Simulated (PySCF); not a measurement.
Field gradients from PBE0/pcSseg-1 densities (PySCF, non-relativistic) at GFN2-xTB geometries, isolated species, one conformer each; χzz is the principal value of largest magnitude, with Q(14N) = 0.02044 b, Q(33S) = −0.0678 b, Q(35Cl) = −0.0817 b. Where η is near 1, a small change in the tensor can flip the sign of χzz. GFN2-xTB bond lengths can be off by several hundredths of an ångström, more for odd bonds, and the gradients follow them. The small basis limits the accuracy of the gradients.

Task: These 14N couplings (χzz in MHz, η) are listed in rising order: (-5.767, 0.29); (-5.413, 0.17); (-4.938, 0.73); (-4.586, 0.03); (-2.668, 0.22); (0.516, 0.98). Assign them to: the primary amine nitrogen of `C[C@H](N)C(F)F`; the nitrile nitrogen of `CSCP(C)CC#N`; the pyrrole-type nitrogen of `CCn1cpc(C)c1`; the nitrogen bonded to 2 C of `C[N+]#CC[S@](C)=O`; the nitrogen bonded to 2 C and P of `CC(C)C[P-]N(C)C`; the C=N nitrogen of `C=N[Si@@H](Cl)C1=C(Cl)CC1`.

Result: -5.767 MHz, η 0.29: the nitrogen bonded to 2 C and P of `CC(C)C[P-]N(C)C`; -5.413 MHz, η 0.17: the primary amine nitrogen of `C[C@H](N)C(F)F`; -4.938 MHz, η 0.73: the C=N nitrogen of `C=N[Si@@H](Cl)C1=C(Cl)CC1`; -4.586 MHz, η 0.03: the nitrile nitrogen of `CSCP(C)CC#N`; -2.668 MHz, η 0.22: the pyrrole-type nitrogen of `CCn1cpc(C)c1`; 0.516 MHz, η 0.98: the nitrogen bonded to 2 C of `C[N+]#CC[S@](C)=O`.

Task: These 33S couplings (χzz in MHz, η) are listed in rising order: (-26.98, 0.21); (-15.86, 0.01); (-14.45, 0.10); (24.13, 0.85); (34.30, 0.50); (51.31, 0.60). Assign them to: the sulfonyl sulfur of `O=S(=O)(Cl)Cc1ccccc1`; the sulfur bonded to 2 Si of `N[Si@@H]1[SiH2][Si@H]([SiH3])S1`; the sulfide sulfur of `CSCP(C)CC#N`; the sulfonyl sulfur of `Cc1cccc(S(=O)(=O)Cl)c1`; the ring sulfur of `[H]/N=C\c1csc[n+]1C`; the sulfinyl sulfur of `C[N+]#CC[S@](C)=O`.

Result: -26.98 MHz, η 0.21: the ring sulfur of `[H]/N=C\c1csc[n+]1C`; -15.86 MHz, η 0.01: the sulfonyl sulfur of `O=S(=O)(Cl)Cc1ccccc1`; -14.45 MHz, η 0.10: the sulfonyl sulfur of `Cc1cccc(S(=O)(=O)Cl)c1`; 24.13 MHz, η 0.85: the sulfur bonded to 2 Si of `N[Si@@H]1[SiH2][Si@H]([SiH3])S1`; 34.30 MHz, η 0.50: the sulfinyl sulfur of `C[N+]#CC[S@](C)=O`; 51.31 MHz, η 0.60: the sulfide sulfur of `CSCP(C)CC#N`.

Task: These 35Cl couplings (χzz in MHz, η) are listed in rising order: (-74.44, 0.04); (-68.89, 0.04); (-39.71, 0.09). Assign them to: the chlorine bonded to S of `Cc1cccc(S(=O)(=O)Cl)c1`; Cl4 (silicon-bound chlorine) in `[CH2:1]=[N:2][Si@@H:3]([Cl:4])[C:5]1=[C:6]([Cl:7])[CH2:8][CH2:9]1`; the alkyl chlorine of `C#C[C@@H]1C=C[C@H](Cl)[C@H]1[SiH3]`.

Result: -74.44 MHz, η 0.04: the alkyl chlorine of `C#C[C@@H]1C=C[C@H](Cl)[C@H]1[SiH3]`; -68.89 MHz, η 0.04: the chlorine bonded to S of `Cc1cccc(S(=O)(=O)Cl)c1`; -39.71 MHz, η 0.09: Cl4 (silicon-bound chlorine) in `[CH2:1]=[N:2][Si@@H:3]([Cl:4])[C:5]1=[C:6]([Cl:7])[CH2:8][CH2:9]1`.

All sites together:

```tsv
nucleus	site	Vzz (au)	η	χzz (MHz)
14N	the primary amine nitrogen of C[C@H](N)C(F)F	-1.127	0.17	-5.413
14N	the nitrile nitrogen of CSCP(C)CC#N	-0.955	0.03	-4.586
14N	the pyrrole-type nitrogen of CCn1cpc(C)c1	-0.556	0.22	-2.668
14N	the nitrogen bonded to 2 C of C[N+]#CC[S@](C)=O	0.107	0.98	0.516
14N	the nitrogen bonded to 2 C and P of CC(C)C[P-]N(C)C	-1.201	0.29	-5.767
14N	the C=N nitrogen of C=N[Si@@H](Cl)C1=C(Cl)CC1	-1.028	0.73	-4.938
33S	the sulfonyl sulfur of O=S(=O)(Cl)Cc1ccccc1	0.996	0.01	-15.86
33S	the sulfur bonded to 2 Si of N[Si@@H]1[SiH2][Si@H]([SiH3])S1	-1.515	0.85	24.13
33S	the sulfide sulfur of CSCP(C)CC#N	-3.221	0.60	51.31
33S	the sulfonyl sulfur of Cc1cccc(S(=O)(=O)Cl)c1	0.907	0.10	-14.45
33S	the ring sulfur of [H]/N=C\c1csc[n+]1C	1.693	0.21	-26.98
33S	the sulfinyl sulfur of C[N+]#CC[S@](C)=O	-2.153	0.50	34.30
35Cl	the chlorine bonded to S of Cc1cccc(S(=O)(=O)Cl)c1	3.589	0.04	-68.89
35Cl	Cl4 (silicon-bound chlorine) in [CH2:1]=[N:2][Si@@H:3]([Cl:4])[C:5]1=[C:6]([Cl:7])[CH2:8][CH2:9]1	2.069	0.09	-39.71
35Cl	the alkyl chlorine of C#C[C@@H]1C=C[C@H](Cl)[C@H]1[SiH3]	3.878	0.04	-74.44
```

Timing: 11 timed runs behind this (PBE0/pcSseg-1 NMR shielding; inputs of 13 to 23 atoms) needed 11 s to 2.6 min of wall time each (median 56 s), on one thread of various Arm Neoverse and Intel Xeon processors (where recorded). Some hosts were shared, so the times are rough.
